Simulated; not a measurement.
Reactions of BH₃SSeSi (`[SeH][SiH]1BS1`).

Calculated with an electronic-structure code (gas phase, PBE0-D4/def2-TZVP geometries, no zero-point term in ΔE). CCSD(T)/CBS adds triple-zeta CCSD(T) − MP2 to the extrapolated MP2 energy (def2 sets, frozen cores). This one scheme is used for every species. DFT in def2-TZVPP. Elements past krypton have def2 core potentials. For Se, Sn, Te outer-core shells are correlated without core-valence functions, which leaves a few kJ/mol of doubt a bond. Scalar relativity is left out up to krypton. One conformer a species, not always the lowest.

```json
{"reaction": "`[SeH][SiH]1BS1` + `BC=C` → `C=CB[SeH]` + `B1[SiH2]S1`", "PBE-D4 (eV)": "-0.31", "B2PLYP (eV)": "-0.28", "CCSD(T)/CBS(def2) (eV)": "-0.27"}
{"reaction": "`[SeH][SiH]1BS1` + `N[SiH2][SiH3]` → `N[SiH]([SiH3])[SeH]` + `B1[SiH2]S1`", "PBE-D4 (eV)": "-0.03", "B2PLYP (eV)": "-0.03", "CCSD(T)/CBS(def2) (eV)": "-0.05"}
{"reaction": "`[SeH][SiH]1BS1` + `C1OCS1` → `[SeH]C1OCS1` + `B1[SiH2]S1`", "PBE-D4 (eV)": "0.97", "B2PLYP (eV)": "1.00", "CCSD(T)/CBS(def2) (eV)": "1.02"}
{"reaction": "`[SeH][SiH]1BS1` + `CC[TeH]` → `CC([SeH])[TeH]` + `B1[SiH2]S1`", "PBE-D4 (eV)": "1.16", "B2PLYP (eV)": "1.16", "CCSD(T)/CBS(def2) (eV)": "1.12"}
{"reaction": "`[SeH][SiH]1BS1` + `C=[N][AlH2]` → `[AlH2]/[N]=C\\[SeH]` + `B1[SiH2]S1`", "PBE-D4 (eV)": "0.65", "B2PLYP (eV)": "0.69", "CCSD(T)/CBS(def2) (eV)": "0.78"}
{"reaction": "`[SeH][SiH]1BS1` + `[CH3][SnH3]` → `[CH3][SnH2][SeH]` + `B1[SiH2]S1`", "PBE-D4 (eV)": "-0.11", "B2PLYP (eV)": "-0.18", "CCSD(T)/CBS(def2) (eV)": "-0.21"}
{"reaction": "`[SeH][SiH]1BS1` + `CC(=O)[SiH2]N` → `N[SiH2]C(=O)[SeH]` + `C[SiH]1BS1`", "PBE-D4 (eV)": "0.24", "B2PLYP (eV)": "0.32", "CCSD(T)/CBS(def2) (eV)": "0.38"}
```

Largest T1 diagnostic: 0.017, for `B1[SiH2]S1`.

Wall times of runs on species here (6 to 12 atoms): PBE0-D4/def2-TZVPP single point (17 runs), 0.95 to 8.5 s each; PBE0-D4/def2-TZVP vibrational analysis (13 runs), 30 s to 4.3 min each. They ran on 2 to 4 threads of various AMD EPYC, Arm Neoverse and Intel Xeon processors (where recorded). Some hosts were shared with other jobs. The program was a development build.
